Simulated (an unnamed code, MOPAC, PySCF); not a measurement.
Complex: H3NSe (SMILES N[SeH]) (first 5 atoms) with HF (SMILES F); geometry from B3LYP-D3(BJ)/def2-TZVP.
(charge 0, multiplicity 1):
```xyz
7

N     -1.00136     0.59996     0.75958
Se    -0.20056    -0.94693     0.04937
H     -0.82625     1.39768     0.15967
H     -2.00116     0.46821     0.85936
H     -0.92867    -0.99732    -1.24003
F      0.07896     1.03359     3.15012
H     -0.31807     0.88956     2.29185
```

| level | interaction energy (kcal/mol) | minus MP2/CBS(aug-cc-pVTZ, aug-cc-pVQZ) + ΔCCSD(T)/aug-cc-pVTZ | cost |
|---|---|---|---|
| PM6 | -0.86 | 10.11 | - |
| HF/6-31G* (no counterpoise) | -9.89 | 1.08 | - |
| HF/aug-cc-pVQZ | -8.56 | 2.41 | - |
| BLYP-D3(BJ)/def2-TZVPPD | -11.56 | -0.59 | ×1 |
| revPBE/def2-TZVPPD | -9.19 | 1.78 | ×1 |
| r2SCAN-D3(BJ)/def2-TZVPPD | -12.02 | -1.05 | ×2 |
| r2SCAN-D4/def2-TZVPPD | -11.98 | -1.01 | ×2 |
| B3LYP-D4/def2-TZVPPD | -11.83 | -0.86 | ×1 |
| PBE0/def2-TZVPPD | -11.57 | -0.60 | ×2 |
| PBE0-D3(BJ)/def2-TZVPPD | -12.24 | -1.27 | ×2 |
| BHLYP/def2-TZVPPD | -11.32 | -0.35 | ×1 |
| BHLYP-D4/def2-TZVPPD | -12.09 | -1.11 | ×1 |
| CAM-B3LYP-D4/def2-TZVPPD | -12.45 | -1.48 | ×2 |
| B2PLYP/def2-TZVPPD | -10.79 | 0.18 | ×3 |
| MP2/6-31G* | -9.06 | 1.91 | - |
| MP2/aug-cc-pVDZ | -10.02 | 0.96 | - |
| MP2/aug-cc-pVQZ | -11.00 | -0.03 | ×4 |
| SCS-MP2/aug-cc-pVQZ | -10.10 | 0.87 | - |
| CCSD(T)/aug-cc-pVTZ | -10.50 | 0.47 | ×200* |
| MP2/CBS(aug-cc-pVTZ, aug-cc-pVQZ) + ΔCCSD(T)/aug-cc-pVTZ | -10.97 | 0.00 | ×200* |

 The comparison column counts from a level with limits of its own.

The rows run from -12.45 (CAM-B3LYP-D4/def2-TZVPPD) to -0.86 kcal/mol (PM6). From aug-cc-pVDZ to aug-cc-pVQZ MP2 changes by -0.99. The dispersion term adds -0.66 in PBE0-D3(BJ), -0.76 in BHLYP-D4. The 4 functionals in def2-TZVPPD without D3 or D4 span 2.39, from PBE0 to revPBE.

Monomers are frozen at their geometry in the pair; levels with a basis set take the counterpoise correction. Rows marked so take none.

Cores are frozen in the correlated methods. Filled d and f shells under p-block atoms count as core. CBS: X⁻³ extrapolation of the correlation energy, Hartree–Fock from the larger set. Rows in 6-31G* carry no dispersion term and start afresh at each structure (6-31G* with six Cartesian d functions); the Pople sets are all-electron and without relativity. MP2/6-31G* freezes PySCF's default core, which leaves 3d correlated. The state reached by PM6 isn't checked.

Run with the unnamed code with Gaussian orbitals; MOPAC for PM6 (differences of heats of formation); PySCF for 6-31G* rows, the dispersion terms. Values without a source in brackets are computed.

Costs are rough ratios of core time to PBE/def2-TZVPPD (about 4 s over the structures, on one shared machine); a dash marks a level with no comparable run of its own. A star marks coupled-cluster runs past 200 virtual orbitals, where the program's memory plan changes under this machine's limit, so their costs aren't comparable with smaller runs.
